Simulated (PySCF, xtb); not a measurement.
B(H)2(F)(OH2) (BFH₄O), SMILES FB.O (of its parts, which are bonded in the computed structure), neutral, multiplicity 1.

Geometry optimised at r2SCAN-D4/def2-TZVP.

Level of theory: C-PCM-ωB97X/def2-SVP run with PySCF 2.14.0.

The values are the electrostatic part of the solvation free energy, E(continuum) − E(gas) at the gas-phase geometry, in a cavity of scaled van der Waals radii (PySCF's table); cavitation and dispersion terms are not included. In vacuum the orbital gap is 13.11 eV. The dipole moment in vacuum is 4.25 D.

Estimate the values in water (ε = 78.36), methanol (ε = 32.61), chlorobenzene (ε = 5.70). (Estimate from the structure and the level; the computed values follow.)


```json
[
 {"solvent": "water", "ε": "78.36", "ΔG(elec) (kcal/mol)": "-11.9", "dipole (D)": "4.92", "gap (eV)": "14.55"},
 {"solvent": "methanol", "ε": "32.61", "ΔG(elec) (kcal/mol)": "-11.7", "dipole (D)": "4.91", "gap (eV)": "14.52"},
 {"solvent": "chlorobenzene", "ε": "5.70", "ΔG(elec) (kcal/mol)": "-9.7", "dipole (D)": "4.80", "gap (eV)": "14.31"}
]
```

For comparison, GFN2-xTB/ALPB(water) (xtb, at the GFN2-xTB geometry, all terms of that model) gives -15.9 kcal/mol.
